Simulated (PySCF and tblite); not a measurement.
The numbers below are computed, except where a source is named.
C8H4F2O2, numbered as in [cH:1]1[cH:2][o:3][c:4](-[c:7]2[o:8][cH:9][c:10]([F:11])[cH:12]2)[c:5]1[F:6].

First level. The ensemble was built from 200 distance-geometry starts (ETKDG and KDG, MMFF94s, GFN2-xTB) and rests on GFN2-xTB geometries. Free energies are PBE0-D3(BJ)/pcSseg-1 single points with GFN2-xTB rigid-rotor and vibrational terms (modes under about 100 cm⁻¹ blended into free rotors). Symmetry numbers and mirror images are counted. Conformers within 2.5 kcal/mol (GFN2-xTB free energy) were kept, 7 at most. GIAO shieldings: PBE0/pcSseg-1. Shifts are against TMS (¹H), TMS (¹³C), CFCl3 (¹⁹F) at the same level. Codes: tblite and PySCF.

It gives, at 298.15 K, with 2 conformers (largest weight 58 %): ¹H: 7.51 (H9, 1H), 7.29 (H2, 1H), 6.81 (H12, 1H), 6.65 (H1, 1H) ppm. ¹³C: 166.0 (C10), 160.4 (C5), 148.6 (C7), 143.7 (C2), 137.7 (C4), 130.2 (C9), 110.9 (C1), 104.2 (C12) ppm. ¹⁹F: -172.6 (F6), -179.7 (F11) ppm.

Second level: GFN2-xTB geometries, energies OPBE-D3(BJ)/pcSseg-1 (IEF-PCM, dimethylsulfoxide), starting guess huckel, shieldings OPBE/pcSseg-1 (IEF-PCM, dimethylsulfoxide), starting guess huckel, on up to 7 of the same conformers.

(1) How do the averaged shifts change?

Unscaled ¹⁹F shifts at such levels can be off by tens of ppm; differences between conformers or isomers are more reliable. Shifts are unscaled: against experiment ¹³C can be off by 15 ppm or more and ¹H by 0.8 ppm.

Results:

(1) 
| signal | first | second | change (ppm) |
| --- | --- | --- | --- |
| H1 | 6.65 | 6.84 | 0.19 |
| H2 | 7.29 | 7.54 | 0.25 |
| H9 | 7.51 | 7.63 | 0.12 |
| H12 | 6.81 | 6.86 | 0.05 |
| C1 | 110.9 | 105.5 | -5.4 |
| C2 | 143.7 | 137.0 | -6.7 |
| C4 | 137.7 | 129.0 | -8.7 |
| C5 | 160.4 | 153.3 | -7.1 |
| C7 | 148.6 | 139.4 | -9.2 |
| C9 | 130.2 | 123.2 | -7.0 |
| C10 | 166.0 | 158.2 | -7.8 |
| C12 | 104.2 | 98.1 | -6.1 |

The largest weight becomes 54 %.


Conformer gaps in pcSseg-1 on xTB geometries can be 2 kcal/mol off for S=O, P=O and other polar bonds.

Of two timed runs behind this (inputs of 16 atoms), the shorter took 72 s of wall time and the longer 79 s, on one thread of Arm Neoverse V1. The hosts were shared, so the times are rough.
